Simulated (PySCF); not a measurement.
H₆AlO₂Si₂, charge +1, singlet, at a GFN2-xTB geometry (such geometries of metal compounds can be far from the true shape).

PySCF was given this input:
```python
from pyscf import gto, scf

mol = gto.Mole()
mol.atom = '''
    Al    0.000000   -0.000000   -0.000000
    O    -1.350764    0.168450    0.862441
    Si   -2.818390    0.351474    1.799496
    H    -2.609435   -0.648004    2.843649
    H    -3.831695    0.040158    0.794922
    H    -2.716136    1.749824    2.208194
    O     1.350764   -0.168450   -0.862441
    Si    2.818390   -0.351474   -1.799496
    H     2.371905   -1.273484   -2.840371
    H     3.725799   -0.896794   -0.793461
    H     3.059563    1.028301   -2.212933
'''
mol.basis = '3-21g'
mol.charge = 1
mol.spin = 0
mol.verbose = 4
mol.build()

mf = scf.RHF(mol)
mf.kernel()
```

What does this run give for the HOMO-LUMO gap, total energy, Mulliken (on the basis functions themselves) charges in atom order, nuclear repulsion energy, number of basis functions, HOMO energy?


| Quantity | Value |
|---|---|
| HOMO-LUMO gap | 12.53 eV |
| total energy | -967.6931 Eh |
| Mulliken (on the basis functions themselves) charges in atom order | Al1 1.83, O2 -1.06, Si3 1.22, H4 -0.19, H5 -0.19, H6 -0.19, O7 -1.06, Si8 1.22, H9 -0.19, H10 -0.19, H11 -0.19 |
| nuclear repulsion energy | 307.0558 Eh |
| number of basis functions | 69 |
| HOMO energy | -16.47 eV |
